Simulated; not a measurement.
Values are calculated unless marked as measured or tabulated.
Species: the calcium ion Ca+. Configuration: [Ne] 3s2 3p5.75 4s1 4p0.25 (fractional occupations, a model configuration).

Level of theory: scalar-relativistic Kohn-Sham, RPBE, spin-polarised, spherical densities, finite nucleus; open shells are filled with parallel spins first; Fermi nuclear charge, rms radius 3.4776 fm (a radial shooting solver on a logarithmic mesh with Libxc functionals).

Energy parts (eV):
| part | energy |
|---|---|
| total | -18503.739 |
| kinetic | 18630.207 |
| electron-nucleus | -43772.528 |
| Hartree | 7615.691 |
| exchange-correlation | -977.109 |

Orbitals (lengths in bohr, moments of r in powers of bohr; <r^-3> diverges for s and p1/2; r(90%) holds 90 % of the orbital's charge):
orbital  occ.  eigenvalue (eV)   <1/r>  r(90%)  <r^-3>      <r^4>
1s up       1        -3960.057   19.75   0.137       -  0.0001625
1s down     1        -3959.951   19.75   0.137       -  0.0001625
2s up       1        -424.2614   4.050   0.567       -    0.04371
2s down     1        -424.1711   4.050   0.566       -    0.04367
2p up       3        -344.4514   3.950   0.540   187.0    0.03676
2p down     3        -344.3270   3.950   0.540   187.0    0.03672
3s up       1         -56.3539   1.216    1.72       -      3.729
3s down     1         -55.8803   1.216    1.72       -      3.725
3p up       3         -37.0677   1.088    1.93   19.97      5.993
3p down  2.75         -36.5931   1.089    1.93   19.97      5.960
4s up       1         -10.0171  0.3695    5.10       -      290.3
4p up    0.25          -6.8093  0.3057    6.22   1.718      626.6

The highest occupied level is 4p up at -6.809 eV. Spin moment in Bohr magnetons: 1.5. The electron density at the nucleus is 6198 e/bohr^3 (large components only). Summed over all electrons, <r^2> = 33.65 bohr^2, which gives a Langevin (diamagnetic) susceptibility term of -26.6 x 10^-6 cm^3/mol. The density falls to 0.001 e/bohr^3 at r = 4.49 bohr. The spin density at the nucleus is 3.142 e/bohr^3 (1s -0.042, 2s 0.034, 3s 0.026, 4s 3.125).

Timing: the run behind this took 0.17 s of wall time on one thread (processor not recorded).
